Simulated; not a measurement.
`FB(Cl)Br` + `N=C[SiH3]` → `ClBBr` + `N=C(F)[SiH3]`  (redistribution)

Computed with an electronic-structure code on PBE0-D4/def2-TZVP structures; ΔE is electronic, products minus reactants. CCSD(T)/CBS adds triple-zeta CCSD(T) − MP2 to the extrapolated MP2 energy (def2 sets, frozen cores). Functionals use def2-TZVPP. For Br outer-core shells are correlated without core-valence functions, which leaves a few kJ/mol of doubt a bond. Scalar relativity is left out up to krypton. Each species was taken in one conformer, which may not be the lowest.

```
   level  ΔE (kJ/mol)
 PBE0-D4        148.0
BHLYP-D4        156.8
    PBE0        147.4
   BHLYP        156.0
```

Q: What does CCSD(T)/CBS give? (Best estimate.)

A: The calculation gave: +156.6 kJ/mol. The listed levels differ from it by -8.6, 0.2, -9.2, -0.6 kJ/mol.

Largest T1 diagnostic among the species: 0.014.

From BLYP to BHLYP (50 % exact exchange), in def2-TZVPP and without D4, ΔE moves by +11.5 kJ/mol. At CCSD(T), def2-SVP lies +9.3 kJ/mol from the extrapolated value and def2-TZVPP +0.5 kJ/mol. Leaving LDA and LC-ωPBE aside and taking each functional with its dispersion term where it has one, the values, not all of them listed here, spread over 15.6 kJ/mol, from PBE-D4 to BHLYP-D4.

CCSD(T)/CBS has its own doubt, a few kJ/mol and more with outer-core shells, so smaller differences from it don't rank the levels.

Wall times of runs on species here (4 to 8 atoms): CCSD(T)/def2-SVP single point (4 runs), 1 to 3.2 s each; LC-wPBE/def2-TZVPP single point (2 runs), 1.6 to 2 s each; PBE0-D4/def2-TZVP relaxation (4 runs), 11 to 32 s each; PBE0-D4/def2-TZVP vibrational analysis (4 runs), 21 to 77 s each. They ran on 2 threads of Arm Neoverse V2 (where recorded). Some hosts were shared, so the times are rough. The program was a development build.
